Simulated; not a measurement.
`CO[Si](C)(O)Br`, relaxed with RKS PBE0-D4/def2-TZVP from a GFN2-xTB geometry. The force threshold is 0.005 eV/Å; the program also tests the step.

The species carries charge 0 and has multiplicity 1.

Start:

```xyz
13

C    -0.360    1.736   -1.059
O     0.597    0.960   -0.397
Si    0.375   -0.250    0.655
C    -0.434   -1.822    0.001
O     1.832   -0.623    1.232
Br   -0.897    0.567    2.291
H     0.163    2.560   -1.546
H    -1.092    2.136   -0.352
H    -0.881    1.141   -1.813
H    -0.482   -2.584    0.772
H    -1.449   -1.637   -0.344
H     0.134   -2.228   -0.830
H     2.495    0.044    1.390
```

```tsv
step	energy (eV)	largest force (eV/Å)	largest move (Å)
1	-84195.3159	0.603	0.000
2	-84195.3516	0.363	0.047
3	-84195.3605	0.130	0.036
4	-84195.3620	0.246	0.052
5	-84195.3665	0.072	0.040
6	-84195.3678	0.122	0.045
7	-84195.3680	0.079	0.044
8	-84195.3686	0.046	0.018
9	-84195.3689	0.040	0.023
10	-84195.3691	0.013	0.016
11	-84195.3692	0.012	0.016
12	-84195.3692	0.004	0.008
13	-84195.3692	0.004	0.006
14	-84195.3692	0.004	0.006
15	-84195.3692	0.003	0.006
```

End:

```xyz
13

C    -0.394    1.708   -1.056
O     0.614    0.924   -0.460
Si    0.411   -0.264    0.634
C    -0.403   -1.776   -0.031
O     1.874   -0.681    1.208
Br   -0.851    0.576    2.286
H     0.089    2.466   -1.674
H    -1.007    2.206   -0.298
H    -1.045    1.101   -1.693
H    -0.525   -2.522    0.757
H    -1.390   -1.541   -0.434
H     0.208   -2.207   -0.828
H     2.419    0.009    1.590
```

It took 51 s on 2 threads of an AMD EPYC 7R13 on a shared host and a share of an NVIDIA H100 80 GB, with 0.94 GiB of host memory at the peak.
